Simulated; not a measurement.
Relaxation of CH7NO3SSi (14 atoms, charge 0, multiplicity 1), to a largest force component of 0.015 eV/Å in at most 40 steps.

All numbers below come from an electronic-structure code, RKS B3LYP/def2-SVP.

```xyz
14
Properties=species:S:1:pos:R:3
N -0.568 -1.751 1.113
C 0.188 -0.709 0.493
O 1.061 -0.314 1.463
O 0.960 -1.352 -0.515
O -0.648 0.299 0.026
Si -0.016 1.633 -0.738
S -0.864 1.728 -2.679
H 0.022 -2.095 1.810
H -1.303 -1.164 1.674
H 1.914 -0.203 0.986
H 0.384 -2.201 -0.519
H -0.368 2.856 0.017
H 1.413 1.555 -0.854
H -2.188 1.689 -2.248
```

Task: Where does it end, and by what steps?

Result: The run ended unconverged. After 39 steps the energy has fallen by 0.940 eV; H14 moved furthest, 1.88 Å.

```
step  energy less start (eV)  largest force component (eV/Å)  accepted
   0                  0.0000                           4.662       yes
   2                 -0.7440                           0.974       yes
   4                 -0.8428                           0.152       yes
   6                 -0.8566                           0.126       yes
   8                 -0.8691                           0.226       yes
  10                 -0.8767                           0.713       yes
  12                 -0.8883                           0.181       yes
  14                 -0.8886                           0.621        no
  16                 -0.9001                           0.202       yes
  18                 -0.9059                           0.151       yes
  20                 -0.9087                           0.204       yes
  22                 -0.9141                           0.103       yes
  24                 -0.9210                           0.182       yes
  26                 -0.9251                           0.142       yes
  28                 -0.9271                           0.107       yes
  30                 -0.9291                           0.139       yes
  32                 -0.9320                           0.132       yes
  34                 -0.9346                           0.149       yes
  36                 -0.9364                           0.083       yes
  38                 -0.9391                           0.120       yes
  39                 -0.9401                           0.091       yes
```

```xyz
14
Properties=species:S:1:pos:R:3
N -0.933 -1.064 0.743
C 0.443 -0.652 0.625
O 1.163 -1.025 1.741
O 1.038 -1.236 -0.485
O 0.465 0.766 0.546
Si 0.017 1.766 -0.720
S -1.043 0.683 -2.271
H -0.965 -2.080 0.845
H -1.331 -0.656 1.590
H 2.087 -0.766 1.595
H 0.502 -1.016 -1.269
H -0.813 2.847 -0.127
H 1.202 2.348 -1.411
H -1.846 0.056 -1.372
```

The run took 2.6 min on 2 threads of Intel(R) Xeon(R) Platinum 8488C (Sapphire Rapids) (shared host), peak memory 0.44 GiB.
